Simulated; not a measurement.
Values are calculated unless marked as measured or tabulated.
Correlation energies from several functionals, in hartree. Species: Tb4+ [Xe] 4f7; Ga2+ [Ar] 3d10 4s1; Mo [Kr] 4d5 5s1; Rg [Rn] 5f14 6d10 7s1; Hg+ [Xe] 4f14 5d10 6s1. Level of theory: non-relativistic Kohn-Sham, LDA (Slater exchange, Perdew-Wang correlation), spin-polarised, spherical densities, point nucleus (a radial shooting solver on a logarithmic mesh with Libxc functionals). Every spin shell is full or empty, so the densities are truly spherical. Functionals are evaluated on that one density, not self-consistently.

| functional | Tb4+ | Ga2+ | Mo | Rg | Hg+ |
|---|---|---|---|---|---|
| PW92 | -6.2279 | -2.6617 | -3.8147 | -12.087 | -8.2784 |
| PZ | -6.2207 | -2.6570 | -3.8074 | -12.103 | -8.2845 |
| Wigner | -3.2334 | -1.5312 | -2.0736 | -6.0215 | -4.2709 |
| PBEsol | -3.9913 | -1.6056 | -2.3681 | -8.1624 | -5.4560 |
| LYP | -3.2442 | -1.4187 | -2.0000 | -6.1987 | -4.3128 |
| P86 | -4.0018 | -1.5892 | -2.3611 | -8.2103 | -5.4741 |
| PW91 | -3.8248 | -1.5249 | -2.2538 | -7.8476 | -5.2301 |
| AM05 | -5.8393 | -2.4550 | -3.5420 | -11.469 | -7.8027 |
| TPSS | -3.5460 | -1.4041 | -2.0763 | -7.3415 | -4.8727 |
| revTPSS | -3.5789 | -1.4244 | -2.1039 | -7.3920 | -4.9128 |
| SCAN | -3.5696 | -1.4131 | -2.0871 | -7.4040 | -4.9104 |
| r2SCAN | -3.5870 | -1.4216 | -2.1045 | -7.4024 | -4.9242 |
| B95 | -4.4080 | -1.6878 | -2.5035 | -9.1893 | -6.0459 |
| Tao-Mo | -3.4506 | -1.3386 | -1.9967 | -7.2203 | -4.7676 |

Cost: 5 timed runs behind this needed 0.16 to 0.34 s of wall time each (median 0.22 s), on one thread (processor not recorded).
